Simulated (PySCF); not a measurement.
This PySCF input asks for the NMR shieldings of `C(=C)[B@@H-](F)[N+]#CC`, C4H7BFN; the geometry comes from GFN2-xTB.

```python
import basis_set_exchange as bse
import numpy as np
from pyscf import gto, dft
from pyscf.prop import nmr

atoms = """
C    -2.105924    0.868360    0.607819
C    -1.836966    0.341567   -0.573934
B    -0.959192   -0.983552   -0.843952
F    -0.655177   -1.164782   -2.195459
N     0.389788   -0.681722   -0.199325
C     1.423749   -0.314395    0.134360
C     2.703936    0.139576    0.567790
H    -1.727438    0.435433    1.522235
H    -2.723665    1.746051    0.732877
H    -2.244193    0.818962   -1.457604
H    -1.363479   -1.984186   -0.338765
H     3.259858   -0.680410    1.022668
H     3.255466    0.514935   -0.294400
H     2.582558    0.943690    1.293524
"""
names = dict.fromkeys(["C", "B", "F", "N", "H"], "pcSseg-1")
basis = {el: gto.basis.parse(bse.get_basis(n, elements=[el], fmt="nwchem")) for el, n in names.items()}
mol = gto.M(atom=atoms, basis=basis, charge=0, verbose=0)
mf = dft.RKS(mol, xc="PBE0")
mf.grids.level = 2
mf.grids.alignment = dft.numint.BLKSIZE   # the property module wants whole blocks of grid points
mf.conv_tol = 1e-9
mf.kernel()

calc = nmr.RKS(mf)   # GIAO
C = mf.mo_coeff
Co = C[:, mf.mo_occ > 0]
resp = mf.gen_response(singlet=True, hermi=2)
def vind(x):   # induced exchange potential for any number of trial vectors
    d = np.einsum("pi,xij,qj->xpq", C, 2 * x.reshape(-1, C.shape[1], Co.shape[1]), Co, optimize=True)
    return np.einsum("xpq,pi,qj->xij", resp(d - d.transpose(0, 2, 1)), C, Co, optimize=True).ravel()
mo1, _ = nmr.rhf.solve_mo1(calc, with_cphf=vind)
sigma = calc.kernel(mo1)
for i, s in enumerate(sigma):   # ppm
    w = np.linalg.eigvalsh((s + s.T) / 2)
    print("%2d %-2s iso %8.1f  s11 %8.1f  s22 %8.1f  s33 %8.1f" % (i, mol.atom_pure_symbol(i), w.mean(), *w))
```

Question: What does it print?

Answer: 
```
 0 C  iso     61.8  s11    -59.3  s22     77.3  s33    167.4
 1 C  iso     22.2  s11   -104.6  s22     17.1  s33    154.0
 2 B  iso    109.1  s11     93.4  s22    105.3  s33    128.6
 3 F  iso    402.7  s11    356.3  s22    360.0  s33    492.0
 4 N  iso     30.1  s11   -134.1  s22   -110.9  s33    335.3
 5 C  iso     64.6  s11    -24.7  s22    -17.2  s33    235.7
 6 C  iso    185.5  s11    177.3  s22    178.6  s33    200.7
 7 H  iso     26.4  s11     23.0  s22     26.0  s33     30.1
 8 H  iso     26.1  s11     23.2  s22     25.5  s33     29.4
 9 H  iso     24.8  s11     20.7  s22     26.1  s33     27.7
10 H  iso     28.2  s11     26.1  s22     28.1  s33     30.3
11 H  iso     29.3  s11     24.4  s22     26.8  s33     36.6
12 H  iso     29.2  s11     24.4  s22     27.1  s33     36.1
13 H  iso     29.3  s11     24.3  s22     27.4  s33     36.1
```

These numbers come from an equivalent density-fitted implementation of the same equations, which agrees with the script to about 0.01 ppm for H and up to a few tenths of a ppm for heavy atoms, so last digits may differ.

Size and cost of the density-fitted run: 154 basis functions, 40 s wall time on 1 thread of an Arm Neoverse N1, shared host; peak memory 0.71 GiB.
